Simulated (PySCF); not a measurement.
# [W(PH2)(CO)5]-: computed shieldings and shifts

[W(PH2)(CO)5]-, [C5H2O5PW]-, point group Cs.

Bonds: W1-P2 2.678 Å, W1-C5 1.994 Å, W1-C7 2.050 Å, W1-C9 2.049 Å, W1-C11 2.051 Å, W1-C13 2.050 Å, C5-O6 1.163 Å, C7-O8 1.154 Å, C9-O10 1.154 Å, C11-O12 1.153 Å, C13-O14 1.153 Å. P2 carries H3, H4.

Total charge -1.

GIAO calculations in PySCF 2.14 on the PBE0-D3(BJ)/def2-SVP structure: isolated species, scalar relativity only through the core potential, equivalent atoms averaged; basis pcSseg-1 (def2-TZVP on W).

Question: Give the isotropic shieldings (ppm) with B3LYP, PBE0.

Answer: 
| atoms | environment | B3LYP | PBE0 |
| --- | --- | --- | --- |
| P2 | phosphorus bonded to W, 2 H | 568.4 | 602.7 |
| O8/O10/O12/O14 | oxygen bonded to C | -80.3 | -78.3 |
| O6 | oxygen bonded to C | -71.8 | -68.1 |
| C5 | carbon bonded to O, W | -50.2 | -43.9 |
| C7/C9/C11/C13 | carbon bonded to O, W | -49.4 | -43.7 |
| H3/H4 | hydrogen on a phosphorus bonded to W | 31.20 | 31.02 |
| HOMO–LUMO gap (eV) | – | 3.93 | 4.31 |

Question: And the chemical shifts, against references computed in the same way?

Answer: 
```tsv
atoms	nucleus, reference	B3LYP	PBE0
P2	31P, H3PO4	-271.0	-292.6
O8/O10/O12/O14	17O, H2O	414.4	412.9
O6	17O, H2O	405.9	402.7
C5	13C, TMS	229.4	228.3
C7/C9/C11/C13	13C, TMS	228.7	228.1
H3/H4	1H, TMS	0.18	0.25
```

Question: Which part of the shielding of P2 depends on the functional?

Answer: Diamagnetic: B3LYP 965, PBE0 965 ppm; paramagnetic: B3LYP -397, PBE0 -362 ppm. The diamagnetic part, set mainly by inner electrons, hardly moves; the paramagnetic part goes with low-lying magnetically allowed excitations and carries the spread.

W is described by an effective core potential, so it has no shielding of its own here; spin–orbit effects on the atoms bonded to it, which can be large, are absent, and the values of these neighbours are rough. Unscaled 17O shifts of doubly bonded oxygen tend to come out too high, by tens of ppm or more. Experimental scales use liquid or dissolved standards, which lie at an offset from isolated H2O (liquid H2O: subtract about 36 ppm) and H3PO4.

Wall time of the runs with 14 atoms in the input: B3LYP/pcSseg-1 W:def2-TZVP NMR shielding, 34 s; PBE0/pcSseg-1 W:def2-TZVP NMR shielding, 47 s. They ran on one thread of AMD EPYC 9R45. Each time covers all that its run computed. The hosts were shared, so the times are rough.
